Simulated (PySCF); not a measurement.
C3H12OSi2, SMILES C[SiH](C)C[SiH2]O. Atoms are numbered in the order given.

```xyz
18

C     -1.7379    -1.3108    -0.9306
Si    -1.3292     0.3923    -0.2283
C     -2.6879     0.9546     0.9531
C      0.3380     0.3490     0.6688
Si     1.7821    -0.3165    -0.3284
O      3.2671     0.0135     0.3721
H     -2.7228    -1.3081    -1.4253
H     -1.7633    -2.0691    -0.1304
H     -0.9896    -1.6325    -1.6728
H     -1.2268     1.3702    -1.3559
H     -3.6611     1.0134     0.4388
H     -2.7916     0.2492     1.7943
H     -2.4654     1.9497     1.3712
H      0.5820     1.3778     0.9900
H      0.2218    -0.2543     1.5880
H      1.5983    -1.7912    -0.5079
H      1.8363     0.3373    -1.6623
H      3.4314    -0.3672     1.2424
```

Geometry: B3LYP-D3(BJ)/def2-SVP. This is a generated structure with no PubChem entry under its InChIKey; it may be hypothetical. One conformer was computed; it need not be the lowest.

All values below come from CAM-B3LYP/def2-TZVP in PySCF.

Atomic charges (e):

```json
[
 {"atom": "C1", "Löwdin": "-0.45", "meta-Löwdin": "-0.59", "IAO": "?"},
 {"atom": "Si2", "Löwdin": "0.26", "meta-Löwdin": "0.84", "IAO": "?"},
 {"atom": "C3", "Löwdin": "-0.45", "meta-Löwdin": "-0.59", "IAO": "?"},
 {"atom": "C4", "Löwdin": "-0.50", "meta-Löwdin": "-0.72", "IAO": "?"},
 {"atom": "Si5", "Löwdin": "0.16", "meta-Löwdin": "0.90", "IAO": "1.05"},
 {"atom": "O6", "Löwdin": "-0.15", "meta-Löwdin": "-0.76", "IAO": "-0.80"},
 {"atom": "H7", "Löwdin": "0.13", "meta-Löwdin": "0.12", "IAO": "0.15"},
 {"atom": "H8", "Löwdin": "0.13", "meta-Löwdin": "0.12", "IAO": "0.15"},
 {"atom": "H9", "Löwdin": "0.13", "meta-Löwdin": "0.12", "IAO": "0.15"},
 {"atom": "H10", "Löwdin": "-0.03", "meta-Löwdin": "-0.13", "IAO": "?"},
 {"atom": "H11", "Löwdin": "0.13", "meta-Löwdin": "0.12", "IAO": "0.15"},
 {"atom": "H12", "Löwdin": "0.13", "meta-Löwdin": "0.12", "IAO": "0.14"},
 {"atom": "H13", "Löwdin": "0.13", "meta-Löwdin": "0.12", "IAO": "0.15"},
 {"atom": "H14", "Löwdin": "0.15", "meta-Löwdin": "0.13", "IAO": "?"},
 {"atom": "H15", "Löwdin": "0.15", "meta-Löwdin": "0.12", "IAO": "?"},
 {"atom": "H16", "Löwdin": "-0.05", "meta-Löwdin": "-0.14", "IAO": "-0.18"},
 {"atom": "H17", "Löwdin": "-0.04", "meta-Löwdin": "-0.12", "IAO": "-0.15"},
 {"atom": "H18", "Löwdin": "0.17", "meta-Löwdin": "0.34", "IAO": "0.36"}
]
```

Fill in the missing entries. (Estimate from the structure and the level; the computed values follow.)


- C1, IAO: -0.72
- Si2, IAO: 1.00
- C3, IAO: -0.72
- C4, IAO: -0.88
- H10, IAO: -0.16
- H14, IAO: 0.16
- H15, IAO: 0.15

Computed Mayer and Wiberg (Löwdin basis) orders of the bonds:
```json
[
 {"bond": "C1–Si2", "Mayer": "0.97", "Wiberg": "1.18"},
 {"bond": "Si2–C3", "Mayer": "0.98", "Wiberg": "1.18"},
 {"bond": "Si2–C4", "Mayer": "0.94", "Wiberg": "1.11"},
 {"bond": "C4–Si5", "Mayer": "0.97", "Wiberg": "1.19"},
 {"bond": "Si5–O6", "Mayer": "1.13", "Wiberg": "1.65"},
 {"bond": "C1–H7", "Mayer": "0.96", "Wiberg": "0.90"},
 {"bond": "C1–H8", "Mayer": "0.95", "Wiberg": "0.90"},
 {"bond": "C1–H9", "Mayer": "0.96", "Wiberg": "0.90"},
 {"bond": "Si2–H10", "Mayer": "0.98", "Wiberg": "0.88"},
 {"bond": "C3–H11", "Mayer": "0.96", "Wiberg": "0.91"},
 {"bond": "C3–H12", "Mayer": "0.95", "Wiberg": "0.91"},
 {"bond": "C3–H13", "Mayer": "0.96", "Wiberg": "0.91"},
 {"bond": "C4–H14", "Mayer": "0.93", "Wiberg": "0.84"},
 {"bond": "C4–H15", "Mayer": "0.93", "Wiberg": "0.84"},
 {"bond": "Si5–H16", "Mayer": "0.95", "Wiberg": "0.93"},
 {"bond": "Si5–H17", "Mayer": "0.96", "Wiberg": "0.93"},
 {"bond": "O6–H18", "Mayer": "0.89", "Wiberg": "1.03"}
]
```
